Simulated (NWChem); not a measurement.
Species: Ga2H6; SMILES of its parts [GaH3].[GaH3]

```xyz
8

Ga     1.2965     0.0274     0.0035
Ga    -1.2965    -0.0274     0.0035
H     -0.0248     1.1815     0.0074
H      1.9530     0.0408     1.4137
H      1.9435     0.0408    -1.4112
H      0.0248    -1.1815     0.0074
H     -1.9530    -0.0408     1.4137
H     -1.9435    -0.0408    -1.4112
```
Atoms are numbered in this order, from 1.

Level: PBE0/def2-SVP (NWChem), optimised geometry, unscaled harmonic frequencies. 

### Question
List the harmonic frequencies with IR intensities, and the thermochemistry.

### Answer
```json
[
 {"frequency (cm⁻¹)": "209", "IR intensity (km/mol)": "5.5"},
 {"frequency (cm⁻¹)": "235", "IR intensity (km/mol)": "0.0"},
 {"frequency (cm⁻¹)": "416", "IR intensity (km/mol)": "0.0"},
 {"frequency (cm⁻¹)": "456", "IR intensity (km/mol)": "0.0"},
 {"frequency (cm⁻¹)": "479", "IR intensity (km/mol)": "0.0"},
 {"frequency (cm⁻¹)": "646", "IR intensity (km/mol)": "119.8"},
 {"frequency (cm⁻¹)": "672", "IR intensity (km/mol)": "496.5"},
 {"frequency (cm⁻¹)": "729", "IR intensity (km/mol)": "0.0"},
 {"frequency (cm⁻¹)": "757", "IR intensity (km/mol)": "0.0"},
 {"frequency (cm⁻¹)": "765", "IR intensity (km/mol)": "129.0"},
 {"frequency (cm⁻¹)": "1288", "IR intensity (km/mol)": "231.5"},
 {"frequency (cm⁻¹)": "1342", "IR intensity (km/mol)": "0.0"},
 {"frequency (cm⁻¹)": "1358", "IR intensity (km/mol)": "962.2"},
 {"frequency (cm⁻¹)": "1530", "IR intensity (km/mol)": "0.0"},
 {"frequency (cm⁻¹)": "2022", "IR intensity (km/mol)": "123.0"},
 {"frequency (cm⁻¹)": "2027", "IR intensity (km/mol)": "0.0"},
 {"frequency (cm⁻¹)": "2034", "IR intensity (km/mol)": "0.0"},
 {"frequency (cm⁻¹)": "2041", "IR intensity (km/mol)": "352.5"}
]
```

```yaml
zero_point_energy: 27.2 kcal/mol
thermal correction to the enthalpy at 298.15 K (with zero-point energy): 31.1 kcal/mol
heat capacity Cv: 18.2 cal/(mol K)
entropy at 298.15 K and 1 atm (symmetry number 4): 70.8 cal/(mol K)
dipole_moment: 0.00 D
```

Rigid rotor and harmonic oscillator.
